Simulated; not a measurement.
Calculated with an electronic-structure code (gas phase, PBE0-D4/def2-TZVP geometries, no zero-point term in ΔE). CCSD(T)/CBS adds triple-zeta CCSD(T) − MP2 to the extrapolated MP2 energy (def2 sets, frozen cores). DFT in def2-TZVPP. B3LYP here is the variant with VWN-RPA as its local correlation; programs differ in this. Each species was taken in one conformer, which may not be the lowest.

Reaction (redistribution): `N[SiH2]S[SiH](N)F` + `CS[SiH](Cl)Cl` → `N[SiH2]S[SiH](N)Cl` + `CS[SiH](F)Cl`

`N[SiH2]S[SiH](N)F`:

```xyz
13

N     0.056   -0.714   -1.868
Si   -1.314   -0.725   -0.850
S    -1.626    1.024    0.397
Si    0.357    1.275    1.059
N     1.048   -0.255    1.379
F     1.317    1.924   -0.044
H     0.959   -0.778   -1.423
H     0.086   -0.065   -2.639
H    -1.229   -1.909    0.035
H    -2.540   -0.764   -1.680
H     0.332    2.258    2.165
H     2.034   -0.328    1.576
H     0.519   -0.942    1.893
```

`CS[SiH](Cl)Cl`:

Z-matrix (Å, degrees):
```
C
S 1 1.817
H 1 1.089 2 106.2
H 1 1.089 2 110.7 3 118.6
H 1 1.089 2 110.7 3 -118.6
Si 2 2.099 1 100.1 3 179.9
Cl 6 2.048 2 111.8 1 59.6
Cl 6 2.048 2 111.8 1 -59.7
H 6 1.473 2 108.1 1 180.0
```

`N[SiH2]S[SiH](N)Cl`:

```xyz
13

N     0.038    1.090    1.686
Si    0.697    1.573    0.189
S    -0.426    1.075   -1.602
Si   -0.853   -0.938   -1.149
N     0.484   -1.638   -0.344
Cl   -2.429   -1.194    0.157
H    -0.811    1.527    2.011
H     0.024    0.101    1.885
H     2.050    0.986    0.058
H     0.749    3.053    0.135
H    -1.301   -1.569   -2.410
H     1.405   -1.544   -0.744
H     0.372   -2.522    0.128
```

`CS[SiH](F)Cl`:

Cartesian coordinates in Å:
```
C -0.836 -0.287 1.256
S 0.682 0.670 0.956
Si 0.883 0.426 -1.115
F -0.320 1.105 -1.907
Cl 0.841 -1.542 -1.663
H -1.011 -0.249 2.330
H -1.685 0.157 0.738
H -0.704 -1.323 0.949
H 2.150 1.043 -1.544
```

Is it downhill or uphill in electronic energy at CCSD(T)/CBS, and by how much? (Best estimate.)

Computed: Nearly level: ΔE = +0.01 eV.

What do these levels give: PBE-D4, B2PLYP, PBE, PBE0, B3LYP, HF/def2-TZVPP, MP2/def2-TZVPP, SCS-MP2/def2-TZVPP, CCSD/def2-TZVPP, CCSD(T)/def2-TZVPP, MP2/def2-QZVPP, SCS-MP2/def2-QZVPP? (Estimate.)

The program gave: PBE-D4 0.01, B2PLYP 0.01, PBE 0.02, PBE0 0.02, B3LYP 0.02, HF/def2-TZVPP 0.01, MP2/def2-TZVPP 0.01, SCS-MP2/def2-TZVPP 0.01, CCSD/def2-TZVPP 0.01, CCSD(T)/def2-TZVPP 0.01, MP2/def2-QZVPP 0.01, SCS-MP2/def2-QZVPP 0.01 eV.

Largest T1 diagnostic among the species: 0.011.

Wall times of runs on species here (9 to 13 atoms): PBE-D4/def2-TZVPP single point (4 runs), 1.7 to 10 s each on 2 to 4 threads, plus one NVIDIA H100 GPU for 2 of the runs; MP2/def2-QZVPP single point (4 runs), 3.4 to 30 s each on 2 to 4 threads, plus one NVIDIA H100 GPU for 3 of the runs; CCSD(T)/def2-TZVPP single point (4 runs), 4 s to 2.6 min each on 2 to 4 threads, plus one NVIDIA H100 GPU for 3 of the runs; PBE0-D4/def2-TZVP vibrational analysis (2 runs), 2.3 to 8.4 min each on 2 to 4 threads. They ran on AMD EPYC 7R13 or Arm Neoverse V1 (where recorded). Some hosts and some GPUs were shared, and the program was a development build.
